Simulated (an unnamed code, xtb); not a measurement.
# C3H8GeSi: which of two isomers lies lower

Structure a is `C#C[Si@@H](C)[GeH3]`, a singlet and structure b is `C#C[SiH2][GeH2][CH3]`, a singlet. Both are isolated molecules in the gas phase, relaxed with r2SCAN-D4/def2-SVP; the shapes shown needn't be the lowest conformers.

a (Å):

```xyz
13

C     1.0160    2.2042    0.0308
C     1.1148    1.0394    0.3874
C     1.0549   -1.8608   -0.5462
Ge    3.5304   -0.9299    1.7928
Si    1.3281   -0.7073    0.9135
H     0.9226    3.2293   -0.2816
H     0.3352   -0.9941    1.9947
H     1.7781   -1.6508   -1.3494
H     0.0403   -1.7324   -0.9551
H     1.1738   -2.9120   -0.2392
H     3.7778   -2.3658    2.2909
H     4.5733   -0.6233    0.7043
H     3.7653    0.0308    2.9685
```

b (Å):

```xyz
13

C    -0.0072    1.7739    0.7566
C     0.2445    0.6369    1.1270
C     3.8188   -0.5280   -0.0116
Ge    2.3553   -1.8274    0.0640
Si    0.6994   -1.0753    1.6040
H    -0.2385    2.7757    0.4403
H    -0.5219   -1.9353    1.5835
H     1.2432   -1.0586    2.9968
H     1.7192   -1.9778   -1.3309
H     2.8928   -3.2081    0.4902
H     3.4239    0.4634   -0.2785
H     4.3177   -0.4550    0.9660
H     4.5619   -0.8289   -0.7649
```

Runs give these differences E(b) − E(a): GFN2-xTB −1.6 kcal/mol; HF/STO-3G +3.8 kcal/mol (at GFN2-xTB geometries); r2SCAN-D4/def2-SVP//GFN2-xTB +3.6 kcal/mol.

**Question.** Estimate E(b) − E(a) at the level CCSD(T)/def2-SVP + ΔMP2/def2-TZVPP.

**Answer.** Calculated at CCSD(T)/def2-SVP + ΔMP2/def2-TZVPP: E(b) − E(a) = +3.1 kcal/mol, so structure a lies lower.

How the difference moves with the method:

```json
{"level": "GFN2-xTB", "geometry": "GFN2-xTB", "E(b) − E(a) (kcal/mol)": "−1.6", "departure from the last row (kcal/mol)": "−4.7", "job, with rough time for the two": "optimisation"}
{"level": "HF/STO-3G", "geometry": "GFN2-xTB", "E(b) − E(a) (kcal/mol)": "+3.8", "departure from the last row (kcal/mol)": "+0.6", "job, with rough time for the two": "single point, 0.66 s"}
{"level": "r2SCAN-D4/def2-SVP//GFN2-xTB", "geometry": "GFN2-xTB", "E(b) − E(a) (kcal/mol)": "+3.6", "departure from the last row (kcal/mol)": "+0.5", "job, with rough time for the two": "single point, 3.4 s"}
{"level": "r2SCAN-D4/def2-SVP", "geometry": "r2SCAN-D4/def2-SVP", "E(b) − E(a) (kcal/mol)": "+4.3", "departure from the last row (kcal/mol)": "+1.2", "job, with rough time for the two": "optimisation, 40 s"}
{"level": "HF/def2-SVP", "geometry": "r2SCAN-D4/def2-SVP", "E(b) − E(a) (kcal/mol)": "+3.6", "departure from the last row (kcal/mol)": "+0.5", "job, with rough time for the two": "part of the CCSD(T) run"}
{"level": "MP2/def2-SVP", "geometry": "r2SCAN-D4/def2-SVP", "E(b) − E(a) (kcal/mol)": "+3.5", "departure from the last row (kcal/mol)": "+0.4", "job, with rough time for the two": "part of the CCSD(T) run"}
{"level": "CCSD(T)/def2-SVP", "geometry": "r2SCAN-D4/def2-SVP", "E(b) − E(a) (kcal/mol)": "+3.5", "departure from the last row (kcal/mol)": "+0.4", "job, with rough time for the two": "single point"}
{"level": "CCSD(T)/def2-SVP + ΔMP2/def2-TZVPP", "geometry": "r2SCAN-D4/def2-SVP", "E(b) − E(a) (kcal/mol)": "+3.1", "departure from the last row (kcal/mol)": "", "job, with rough time for the two": "single point, 55 s"}
```

As drawn, b has 1 C–Ge, 1 Si–H in place of 1 C–Si, 1 Ge–H.

GFN2-xTB puts the two in the other order. The largest departure from CCSD(T)/def2-SVP + ΔMP2/def2-TZVPP is that of GFN2-xTB, 4.7 kcal/mol. A small imaginary or near-zero mode remains, so no thermal terms are given. The last row adds to CCSD(T) the change of the MP2 difference between the two basis sets, here −0.4 kcal/mol.

The correlated steps freeze 17 core orbitals; the filled d shell of Ge is correlated, in a basis made for valence electrons. Programs: unnamed code, xtb 6.7.1; the last row on 2 threads of Intel(R) Xeon(R) Platinum 8488C (Sapphire Rapids) on a shared host.
